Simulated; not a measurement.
The dubnium ion Db3+, 102 electrons, occupied as [Rn] 5f14 6d1.5 7s0.5 (fractional occupations, a model configuration).

Method: scalar-relativistic Kohn-Sham, BLYP, spin-unpolarised, spherical densities, finite nucleus; Fermi nuclear charge, rms radius 5.96 fm (estimated from 0.836 A^(1/3) + 0.57 fm); computed with a radial shooting solver on a logarithmic mesh with Libxc functionals.

Energy parts (eV):
| part | energy |
|---|---|
| total | -1073433.83 |
| kinetic | 1351086.62 |
| electron-nucleus | -2795662.26 |
| Hartree | 387575.18 |
| exchange-correlation | -16433.37 |

Orbitals (lengths in bohr, moments of r in powers of bohr; r(max) is where P^2 peaks):
orbital  occ.  eigenvalue (eV)    r(max)
1s          2        -161668.8  0.006214
2s          2        -31930.08   0.03880
2p          6        -25033.81   0.03476
3s          2        -8413.021    0.1112
3p          6        -6552.753    0.1176
3d         10        -5262.118   0.09688
4s          2        -2326.868    0.2463
4p          6        -1722.956    0.2703
4d         10        -1231.113    0.2727
4f         14        -750.1083    0.2315
5s          2        -578.9034    0.4961
5p          6        -382.0498    0.5604
5d         10        -209.2275    0.6208
5f         14         -51.4409    0.7216
6s          2        -111.8039     1.021
6p          6         -64.5241     1.245
6d        1.5         -27.9979     1.719
7s        0.5         -29.0764     2.398

The highest occupied level is 6d at -27.998 eV. Summed over all electrons, <r^2> = 51.66 bohr^2, which gives a Langevin (diamagnetic) susceptibility term of -40.9 x 10^-6 cm^3/mol.

Run time: the run behind this took 0.25 s of wall time on one thread (processor not recorded).
